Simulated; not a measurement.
One start relaxed at several levels (unnamed code in def2-TZVP; the program runs unrestricted): TiCl2, multiplicity 5.

```xyz
3

Ti     0.0339     0.0252    -0.4668
Cl     2.4845    -0.0406     0.2077
Cl    -2.5184     0.0154     0.2590
```
Charge 0, spin multiplicity 5.

Bonds are judged by distance (1.2 times the sum of covalent radii, 1.32 for bridging hydrogen, 1.5 where pieces are held stiffly; atoms across a flat four-ring of two O, N, S or halogen bridges, and doubly bridged s-block atoms, are not joined).

The multiplicity alone is fixed; the levels may sit in different spatial states.

| level | first stationary point | lowering from it (kcal/mol) | final structure | point group | Cl–Ti bonds (Å) | lowest mode (cm⁻¹) | rough cost (core-s, shared machine) |
|---|---|---|---|---|---|---|---|
| PBE | minimum | 0.0 | same bonds, linear | D∞h | 2.436 | 58 | 1000 |
| r2SCAN | minimum | 0.0 | same bonds, linear | D∞h | 2.444 | 62 | 4000 |
| B3LYP (VWN5) | minimum | 0.0 | same bonds, linear | D∞h | 2.463 | 61 | 3000 |
| PBE0 | minimum | 0.0 | same bonds, linear | D∞h | 2.438 to 2.439 | 61 | 2000 |

PBE: At this level the state lies 93.9 kcal/mol above the end found at multiplicity 3.
PBE: At the end point <S²> = 6.00.
PBE: This linear structure has bending modes that are not degenerate, as happens for one component of a Π or Δ state; one real determinant describes such a state only in part.
r2SCAN: At this level the state lies 95.6 kcal/mol above the end found at multiplicity 3.
r2SCAN, B3LYP (VWN5), PBE0: At the end point <S²> = 6.01.
B3LYP (VWN5): At this level the state lies 98.3 kcal/mol above the end found at multiplicity 3.
PBE0: At this level the state lies 101.7 kcal/mol above the end found at multiplicity 3.
